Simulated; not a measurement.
`[F][GaH2]` + `CNC` → `C[N](C)[GaH2]` + H–F at 298.15 K and 1 bar (ligand exchange at a Ga–F bond).

Isolated molecules relaxed with PBE0-D4/def2-TZVP; ΔE leaves out vibrations. CCSD(T)/CBS adds triple-zeta CCSD(T) − MP2 to the extrapolated MP2 energy (def2 sets, frozen cores). This one scheme is used for every species. For Ga outer-core shells are correlated without core-valence functions, which leaves a few kJ/mol of doubt a bond. Scalar relativity is left out up to krypton.

```
        species  CCSD(T)/CBS energy (Eh)  H − E (kJ/mol)  S (J/(mol·K))
    `[F][GaH2]`              -2024.95631            51.0          253.1
          `CNC`               -135.00321           256.9          271.4
`C[N](C)[GaH2]`              -2059.55128           270.6          323.7
            H–F               -100.39570            33.5          173.6
```

H − E and S are ideal-gas, rigid-rotor, harmonic terms from PBE0-D4/def2-TZVP. 1 Eh = 2625.50 kJ/mol, R = 8.31446 J/(mol·K).

Task: By hand: ΔE, ΔH, ΔS and ΔG.

Result: ΔE = (-2059.55128) + (-100.39570) − (-2024.95631) − (-135.00321) = 0.01254 Eh = 32.9 kJ/mol. Δ(H − E) = 270.6 + 33.5 − 51.0 − 256.9 = -3.8, so ΔH = 29.1 kJ/mol. ΔS = 323.7 + 173.6 − 253.1 − 271.4 = -27.2 J/(mol·K). ΔG = 29.1 − 298.15 × (-27.2)/1000 = 37.2 kJ/mol.

Task: By hand: the equilibrium constant, and the temperature at which ΔG would vanish if ΔH and ΔS stayed fixed.

Result: log₁₀ K = −ΔG/(RT ln 10) = -6.5. ΔH and −TΔS have one sign here, so there is no such temperature.

ΔH outweighs TΔS. A doubt of 5 kJ/mol in ΔE shifts log₁₀ K by 0.9 here. These are equilibria of isolated gas molecules and say nothing of rates. Largest T1 diagnostic: 0.015 (customary marks: 0.02 for closed shells, 0.045 for open ones).

Wall-clock times of runs on species here (2 to 12 atoms): PBE0-D4/def2-TZVP relaxation (4 runs), 0.76 to 25 s each; PBE0-D4/def2-TZVP vibrational analysis (4 runs), 1.2 s to 2.8 min each. They ran on 2 to 4 threads of Arm Neoverse V1 (where recorded). Some hosts were shared, so the times are rough. The program was a development build.
